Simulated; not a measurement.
Ra XV, 74 electrons, occupied as [Xe] 4f14 5d6.

Calculated with a radial shooting solver on a logarithmic mesh with Libxc functionals: scalar-relativistic Kohn-Sham, BLYP, spin-polarised, spherical densities, finite nucleus; open shells are filled with parallel spins first (spin-orbit coupling, left out, can overturn this in heavy ions); Fermi nuclear charge, rms radius 5.7211 fm.

Energy parts (hartree):
| part | energy |
|---|---|
| total | -24904.3739 |
| kinetic | 28769.3474 |
| electron-nucleus | -61942.2275 |
| Hartree | 8696.9517 |
| exchange-correlation | -428.4454 |

Orbitals (lengths in bohr, moments of r in powers of bohr):
orbital,occ.,eigenvalue (hartree),<r^2>,<r^4>
1s up,1,-3835.918,0.0002963,2.474e-07
1s down,1,-3835.918,0.0002963,2.474e-07
2s up,1,-712.5604,0.004452,0.00003460
2s down,1,-712.5307,0.004452,0.00003460
2p up,3,-602.2018,0.003895,0.00003022
2p down,3,-602.1767,0.003895,0.00003022
3s up,1,-183.5513,0.02852,0.001226
3s down,1,-183.5387,0.02852,0.001226
3p up,3,-152.5290,0.03011,0.001418
3p down,3,-152.5151,0.03010,0.001418
3d up,5,-123.6904,0.02499,0.001090
3d down,5,-123.6680,0.02499,0.001090
4s up,1,-51.75355,0.1331,0.02538
4s down,1,-51.72529,0.1331,0.02538
4p up,3,-41.58118,0.1538,0.03457
4p down,3,-41.55458,0.1537,0.03452
4d up,5,-30.69983,0.1690,0.04414
4d down,5,-30.66856,0.1687,0.04395
4f up,7,-18.93922,0.1742,0.05489
4f down,7,-18.90383,0.1734,0.05420
5s up,1,-17.52214,0.5731,0.4554
5s down,1,-17.37535,0.5700,0.4513
5p up,3,-14.35214,0.7064,0.6979
5p down,3,-14.18434,0.7044,0.6960
5d up,5,-10.76785,0.9237,1.222
5d down,1,-10.59268,0.9275,1.238

The highest occupied level is 5d down at -288.24 eV. For comparison, the ionisation energy in NIST's Atomic Spectra Database is 299 eV (theoretical). In exact Kohn-Sham theory the highest level is minus the ionisation energy, but local and semilocal functionals leave it too shallow, through self-interaction and a potential that decays too fast; potentials with the right tail come closer. Summed over all electrons, <r^2> = 16.75 bohr^2, which gives a Langevin (diamagnetic) susceptibility term of -13.3 x 10^-6 cm^3/mol. The density falls to 0.001 e/bohr^3 at r = 2.06 bohr.

Run time: the calculation behind this took 0.28 s of wall time on one thread (processor not recorded).
